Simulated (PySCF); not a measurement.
Compound: In(NH2tBu)Cl3, C4H11Cl3InN.
Bonds: In1–N2, In1–Cl18, In1–Cl19, In1–Cl20, N2–C3, C3–C4, C3–C5, C3–C6. Hydrogens: H7, H8 on N2; H9, H10, H11 on C4; H12, H13, H14 on C5; H15, H16, H17 on C6.

Method: PySCF, PBE0-D3(BJ)/def2-SVP geometry optimisation, gas phase, def2 core potentials past Kr.

Task: How far are the bound atoms from In1?

Result: 4 atoms: N2 2.282 Å, Cl19 2.349 Å, Cl20 2.352 Å, Cl18 2.361 Å. The nearest atom not counted as bound is H7, at 2.69 Å (others tie with it).

Task: List the angles at In1.

Result: 
| angle | degrees | distance of the outer atoms (Å) |
| --- | --- | --- |
| Cl19–In1–Cl20 | 118.7 | 4.04 |
| Cl18–In1–Cl20 | 116.8 | 4.01 |
| Cl18–In1–Cl19 | 115.8 | 3.99 |
| N2–In1–Cl19 | 104.5 | 3.66 |
| N2–In1–Cl20 | 104.1 | 3.65 |
| N2–In1–Cl18 | 90.6 | 3.30 |

Task: Describe the arrangement about In1 in numbers.

Result: Angles from 90.6° to 118.7°; τ4 = (360° − α − β)/141° = 0.88 with α and β the two widest (0 for a square, 1 for a tetrahedron).

Task: What are the other bond lengths?

Result: N2–C3 1.492 Å; C3–C4, C3–C5, C3–C6 1.525 Å. (A selection.)

Task: Give some angles away from the centre.

Result: In1–N2–C3 125.4°, N2–C3–C4 108.1°, C4–C3–C5 110.7°.

Point group: near Cs, missed by 0.19 Å at most; the miss may be what the optimiser left on a soft mode. Charge 0, singlet. Whether it is a minimum is left open (no frequencies).

Run time: the PBE0-D3(BJ)/def2-SVP geometry optimisation behind this (20 atoms in its input) needed 25 min of wall time on one thread of Intel Xeon at 2.5 GHz, with a peak memory of 1.2 GiB. The host was shared with other jobs, which can slow a run.
